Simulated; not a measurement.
**Molecular dynamics of CH5BrZn**

The input (input.yaml):

```yaml
crystal:
  periodic: [false, false, false]
  atoms:
    - { symbol: Zn, position_ang: [-0.257443, -0.389954, -0.347717] }
    - { symbol: H, position_ang: [-0.939499, -1.144718, -1.65355] }
    - { symbol: C, position_ang: [0.420201, 0.018089, 1.415365] }
    - { symbol: H, position_ang: [-0.712194, -0.175363, -2.191762] }
    - { symbol: Br, position_ang: [-0.172199, 1.366777, -2.503786] }
    - { symbol: H, position_ang: [-0.294269, 0.636719, 1.957235] }
    - { symbol: H, position_ang: [1.352906, 0.573076, 1.32867] }
    - { symbol: H, position_ang: [0.602497, -0.884823, 1.995346] }
basis:
  gaussian: { orbitals: def2-mTZVP }
hamiltonian:
  xc: cam_b3lyp
  dispersion: d4
md:
  timestep: 0.5
  n_steps: 200
  ensemble: nve
  temperature: 300.0
  initial_velocities: maxwell_boltzmann
  seed: 8659
```

Run as:

```bash
$ dft run input.yaml --threads 4 --pin off --max-ram 5120MiB --backend cpu --events-out ev --progress --plain --runs-dir out
```

It starts at the highest image of a converged band. Of that band: A vibrational analysis at the climbing image gives one clearly imaginary mode, 820i cm⁻¹, and a faint second one (25i cm⁻¹) that may be numerical noise or a soft torsion: probably a first-order saddle point.

Output, in part (step lines, the closing report, with atoms numbered from 0):

```
md step     0: t =     0.00 fs  T =   300.0 K  F+E_penalty+E_count = -119589.91060596 eV  E_kin = 0.232668 eV  conserved = -119589.67793796 eV  (28 SCF iters)
md step     1: t =     0.50 fs  T =   294.9 K  F+E_penalty+E_count = -119589.90659237 eV  E_kin = 0.228721 eV  conserved = -119589.67787089 eV  (35 SCF iters)
md step     2: t =     1.00 fs  T =   280.2 K  F+E_penalty+E_count = -119589.89501254 eV  E_kin = 0.217313 eV  conserved = -119589.67769933 eV  (35 SCF iters)
md step     3: t =     1.50 fs  T =   259.2 K  F+E_penalty+E_count = -119589.87852413 eV  E_kin = 0.201048 eV  conserved = -119589.67747582 eV  (35 SCF iters)
md step     4: t =     2.00 fs  T =   236.4 K  F+E_penalty+E_count = -119589.86059363 eV  E_kin = 0.183322 eV  conserved = -119589.67727120 eV  (34 SCF iters)
md step     5: t =     2.50 fs  T =   215.7 K  F+E_penalty+E_count = -119589.84440064 eV  E_kin = 0.167253 eV  conserved = -119589.67714745 eV  (27 SCF iters)
md step     6: t =     3.00 fs  T =   199.5 K  F+E_penalty+E_count = -119589.83188050 eV  E_kin = 0.154748 eV  conserved = -119589.67713232 eV  (28 SCF iters)
md step     7: t =     3.50 fs  T =   188.4 K  F+E_penalty+E_count = -119589.82329018 eV  E_kin = 0.146080 eV  conserved = -119589.67720976 eV  (28 SCF iters)
[... lines left out ...]
Total energy: -119590.09590577 eV, -4394.8549634586 hartree
Atom 0 at    -0.276217    -0.673943    -0.068402 Å, force    -0.131646    -0.427302    -0.921651 eV/Å
Atom 1 at    -0.804079    -1.500686    -1.382957 Å, force     0.225023     0.471667     0.876414 eV/Å
Atom 2 at     0.464051     0.136336     1.535147 Å, force    -0.667486     0.797230     0.190396 eV/Å
Atom 3 at    -0.983336     0.678703    -3.508883 Å, force     0.030663    -0.029538     0.058657 eV/Å
Atom 4 at    -0.163916     1.568274    -2.742519 Å, force     0.003976     0.080137    -0.008586 eV/Å
Atom 5 at    -0.054980     1.055338     1.889537 Å, force     0.203799    -0.559272    -0.381358 eV/Å
Atom 6 at     1.511536     0.385088     1.481354 Å, force     0.436049     0.087038    -0.284638 eV/Å
Atom 7 at     0.378893    -0.575295     2.337188 Å, force    -0.100377    -0.419959     0.470766 eV/Å
Dipole moment:    -0.105522    -0.017747    -0.063415 e Å
```

The steps, from the saved trajectory:

```json
{"time (fs)": "0.0", "T (K)": "300", "potential energy less start (eV)": "0.000", "conserved less start (meV/atom)": "0.00"}
{"time (fs)": "3.0", "T (K)": "200", "potential energy less start (eV)": "0.079", "conserved less start (meV/atom)": "0.10"}
{"time (fs)": "6.0", "T (K)": "148", "potential energy less start (eV)": "0.119", "conserved less start (meV/atom)": "0.08"}
{"time (fs)": "9.0", "T (K)": "189", "potential energy less start (eV)": "0.086", "conserved less start (meV/atom)": "0.08"}
{"time (fs)": "12.0", "T (K)": "257", "potential energy less start (eV)": "0.033", "conserved less start (meV/atom)": "0.04"}
{"time (fs)": "15.0", "T (K)": "189", "potential energy less start (eV)": "0.087", "conserved less start (meV/atom)": "0.05"}
{"time (fs)": "18.0", "T (K)": "158", "potential energy less start (eV)": "0.111", "conserved less start (meV/atom)": "0.12"}
{"time (fs)": "21.0", "T (K)": "302", "potential energy less start (eV)": "-0.002", "conserved less start (meV/atom)": "-0.02"}
{"time (fs)": "24.0", "T (K)": "192", "potential energy less start (eV)": "0.085", "conserved less start (meV/atom)": "0.11"}
{"time (fs)": "27.0", "T (K)": "173", "potential energy less start (eV)": "0.099", "conserved less start (meV/atom)": "0.05"}
{"time (fs)": "30.0", "T (K)": "191", "potential energy less start (eV)": "0.085", "conserved less start (meV/atom)": "0.08"}
{"time (fs)": "33.0", "T (K)": "258", "potential energy less start (eV)": "0.033", "conserved less start (meV/atom)": "0.02"}
{"time (fs)": "36.0", "T (K)": "227", "potential energy less start (eV)": "0.057", "conserved less start (meV/atom)": "0.06"}
{"time (fs)": "39.0", "T (K)": "223", "potential energy less start (eV)": "0.060", "conserved less start (meV/atom)": "0.10"}
{"time (fs)": "42.0", "T (K)": "348", "potential energy less start (eV)": "-0.037", "conserved less start (meV/atom)": "-0.01"}
{"time (fs)": "45.0", "T (K)": "275", "potential energy less start (eV)": "0.020", "conserved less start (meV/atom)": "0.12"}
{"time (fs)": "48.0", "T (K)": "351", "potential energy less start (eV)": "-0.040", "conserved less start (meV/atom)": "0.00"}
{"time (fs)": "51.0", "T (K)": "319", "potential energy less start (eV)": "-0.014", "conserved less start (meV/atom)": "0.10"}
{"time (fs)": "54.0", "T (K)": "373", "potential energy less start (eV)": "-0.056", "conserved less start (meV/atom)": "0.03"}
{"time (fs)": "57.0", "T (K)": "400", "potential energy less start (eV)": "-0.077", "conserved less start (meV/atom)": "0.05"}
{"time (fs)": "60.0", "T (K)": "403", "potential energy less start (eV)": "-0.080", "conserved less start (meV/atom)": "0.04"}
{"time (fs)": "63.0", "T (K)": "372", "potential energy less start (eV)": "-0.055", "conserved less start (meV/atom)": "0.07"}
{"time (fs)": "66.0", "T (K)": "423", "potential energy less start (eV)": "-0.095", "conserved less start (meV/atom)": "0.08"}
{"time (fs)": "69.0", "T (K)": "500", "potential energy less start (eV)": "-0.155", "conserved less start (meV/atom)": "-0.03"}
{"time (fs)": "72.0", "T (K)": "345", "potential energy less start (eV)": "-0.034", "conserved less start (meV/atom)": "0.15"}
{"time (fs)": "75.0", "T (K)": "474", "potential energy less start (eV)": "-0.135", "conserved less start (meV/atom)": "-0.01"}
{"time (fs)": "78.0", "T (K)": "466", "potential energy less start (eV)": "-0.128", "conserved less start (meV/atom)": "0.08"}
{"time (fs)": "81.0", "T (K)": "460", "potential energy less start (eV)": "-0.124", "conserved less start (meV/atom)": "0.02"}
{"time (fs)": "84.0", "T (K)": "425", "potential energy less start (eV)": "-0.096", "conserved less start (meV/atom)": "0.11"}
{"time (fs)": "87.0", "T (K)": "550", "potential energy less start (eV)": "-0.194", "conserved less start (meV/atom)": "0.00"}
{"time (fs)": "90.0", "T (K)": "497", "potential energy less start (eV)": "-0.152", "conserved less start (meV/atom)": "0.07"}
{"time (fs)": "93.0", "T (K)": "520", "potential energy less start (eV)": "-0.170", "conserved less start (meV/atom)": "0.06"}
{"time (fs)": "96.0", "T (K)": "519", "potential energy less start (eV)": "-0.170", "conserved less start (meV/atom)": "0.04"}
{"time (fs)": "99.0", "T (K)": "506", "potential energy less start (eV)": "-0.159", "conserved less start (meV/atom)": "0.08"}
```

The run went to its last step. The conserved energy stayed within 0.16 meV per atom of its start (net change 0.039 meV per atom), so the integration is sound. The kinetic energy rose, since the run started high on the potential surface and went downhill. It ends in pieces (BrH + CH4Zn), so much of that is their flight and rotation, not heat. A run of 0.1 ps of so small a system gives no equilibrium averages. The orbitals stay closed-shell, which can raise the energy where a bond breaks towards radicals; this wasn't checked here.

Between its relaxed ends the band would form Zn1–Br5, H2–H4 and break Zn1–H2, H4–Br5. These pairs go: Zn1–Br5 2.78 → 3.49 Å, H2–H4 1.13 → 3.05 Å, Zn1–H2 1.66 → 1.64 Å, H4–Br5 1.66 → 1.43 Å. In the last frame they stand as before the step (other bonds may differ from the relaxed reactants and products). Also parted: Zn1–H4 1.91 → 3.76 Å. It ends as BrH + CH4Zn. Pairs count as bonded within 1.25 times the sum of covalent radii (0.12 Å more for H–H).

Last frame:

```xyz
8
Properties=species:S:1:pos:R:3
Zn -0.276 -0.674 -0.068
H -0.804 -1.501 -1.383
C 0.464 0.136 1.535
H -0.983 0.679 -3.509
Br -0.164 1.568 -2.743
H -0.055 1.055 1.889
H 1.512 0.385 1.481
H 0.379 -0.575 2.337
```

Run time: 11 min on 4 threads of Arm Neoverse N1 (shared host), peak memory 0.3 GiB.
